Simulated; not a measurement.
Q: All-electron atom: Ac V in [Hg] 6p5. Method: scalar-relativistic Kohn-Sham, PBEsol, spin-polarised, spherical densities, finite nucleus; open shells are filled with parallel spins first (spin-orbit coupling, left out, can overturn this in heavy ions); Fermi nuclear charge, rms radius 5.6697 fm; computed with a radial shooting solver on a logarithmic mesh with Libxc functionals. Some entries of the table are withheld. Estimate them.

orbital  occ.  eigenvalue (Ry)  <r^2> (bohr^2)
1s up       1        -7863.649       0.0002874
1s down     1        -7863.646       0.0002874
2s up       1        -1454.043        0.004313
2s down     1        -1454.042        0.004313
2p up       3        -1222.415        0.003792
2p down     3        -1222.413        0.003792
3s up       1        -364.5643         0.02763
3s down     1        -364.5625         0.02763
3p up       3        -299.6593         0.02927
3p down     3        -299.6573         0.02927
3d up       5        -240.2363         0.02432
3d down     5        -240.2344         0.02432
4s up       1        -92.50806          0.1288
4s down     1        -92.50516          0.1288
4p up       3        -71.26469          0.1493
4p down     3        -71.26160          0.1492
4d up       5        -48.84454          0.1640
4d down     5        -48.84113          0.1640
4f up       7        -24.71786          0.1687
4f down     7        -24.71425          0.1687
5s up       1        -21.88005          0.5696
5s down     1        -21.87250          0.5696
5p up       3        -15.45459             (1)
5p down     3        -15.44699             (2)
5d up       5         -8.46379           1.044
5d down     5         -8.45108           1.040
6s up       1         -5.48323             (3)
6s down     1         -5.43018             (4)
6p up       3         -3.89210           3.883
6p down     2         -3.83214           3.894

A: 
(1) 5p up <r^2> (bohr^2): 0.7256
(2) 5p down <r^2> (bohr^2): 0.7251
(3) 6s up <r^2> (bohr^2): 2.736
(4) 6s down <r^2> (bohr^2): 2.727

Time and hardware: the run behind this took 0.37 s of wall time on one thread (processor not recorded).
